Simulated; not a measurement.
Complexes of Mo with 0 d electrons: PBE0-D4/def2-TZVPD single points on relaxed structures, gas phase. Core potentials for Mo, no spin–orbit coupling. A negative affinity means that the extra electron isn't bound at that geometry and level; within about 0.2 eV of zero the sign isn't settled. Binding counts from free atoms in the multiplicity of their measured ground term, without zero-point energy. Names give formal oxidation states. A dash marks a value that wasn't run or was left out as unsound. The structures are stationary points that may keep the symmetry of their start. Remarks come from the PBE and PBE0 runs and from stability tests at other levels; not every state was tested. A HOMO above zero means that the electron is unbound at that level and held by the basis, or that self-interaction error raises the level; the energy of removing that electron tells which. HOMO above LUMO (over both spins in singlets and doublets, within one spin in higher multiplets; at PBE or PBE0), or a gap under 0.15 eV within one spin, warns that the state may not be the lowest or that an electron is smeared out.

| species | atoms | state | geometry | HOMO (eV) | LUMO (eV) | gap (eV) | vertical EA (eV) | binding per atom (eV) | point group (within 0.1 Å) | remarks |
| --- | --- | --- | --- | --- | --- | --- | --- | --- | --- | --- |
| Mo(NH)2(NH2)2 (MoN4H6) | 11 | singlet | r2SCAN-D4/def2-SVP | -6.64 | -0.97 | 5.67 | -0.74 | 3.60 | C2v | HOMO above zero (-1 doublet), gap within one spin near zero at PBE or PBE0 (-1 doublet) |
| MoMe6 (C6H18Mo) | 25 | singlet | r2SCAN-D4/def2-SVP | -6.96 | -2.15 | 4.82 | – | 3.71 | C3 | HOMO above zero (-1 doublet) |
| [MoO4]2- (MoO4²⁻) | 5 | singlet | PBE-D4/def2-SVPD | 2.34 | – | – | – | – | Td | HOMO above zero at PBE or PBE0 |
| Mo(NH)2(OH)2 (MoN2O2H4) | 9 | singlet | B3LYP-D4/def2-SVP | -7.76 | -1.44 | 6.33 | -0.31 | 3.81 | C2 | restricted SCF unstable in HF, HOMO above zero (-1 doublet) |
| Mo(NH)2F2 (MoN2F2H2) | 7 | singlet | PBE-D4/def2-SVP | -8.47 | -2.35 | 6.13 | 0.44 | 3.87 | C2v | restricted SCF unstable in HF, HOMO above zero (-1 doublet) |
| MoO3 | 4 | singlet | r2SCAN-D4/def2-TZVP | -9.06 | -4.75 | 4.30 | 2.99 | 4.29 | C3v | restricted SCF unstable in HF, HOMO above zero (-1 doublet) |
| MoO2F2 | 5 | singlet | PBE-D4/def2-SVP | -10.09 | -3.53 | 6.56 | 1.30 | 4.55 | C2v | HOMO above zero (-1 doublet) |
| MoOF4 | 6 | singlet | PBE-D4/def2-SVP | -11.92 | -5.24 | 6.68 | 3.06 | 4.25 | C4v | HOMO above zero (-1 doublet) |

The gap (eV) runs from 4.30 (MoO3) to 6.68 (MoOF4). The vertical EA (eV) runs from -0.74 (Mo(NH)2(NH2)2) to 3.06 (MoOF4).

Wall times, where recorded: r2SCAN-D4/def2-TZVP relaxation (4 atoms), 2.2 s; PBE0-D4/def2-TZVP single point (7 runs, 4 to 25 atoms), 0.4 to 8.5 s each; PBE0-D4/def2-TZVPD single point (15 runs, 4 to 25 atoms), 0.55 to 53 s each; PBE-D4/def2-SVPD relaxation (5 atoms), 4.3 s; PBE-D4/def2-SVP relaxation (3 runs, 5 to 7 atoms), 4.4 to 8 s each; r2SCAN-D4/def2-SVP relaxation (2 runs, 11 to 25 atoms), 13 to 28 s each; B3LYP-D4/def2-SVP relaxation (9 atoms), 29 s. They ran on 4 threads of various AMD EPYC, Arm Neoverse and Intel Xeon processors. Launch command of the longest: `dft run in.yaml --threads 4 --pin off --events-out ev --progress --plain --max-ram 3916MiB`. This isn't a like-for-like benchmark. The hosts were shared with other jobs. The program was a development build.
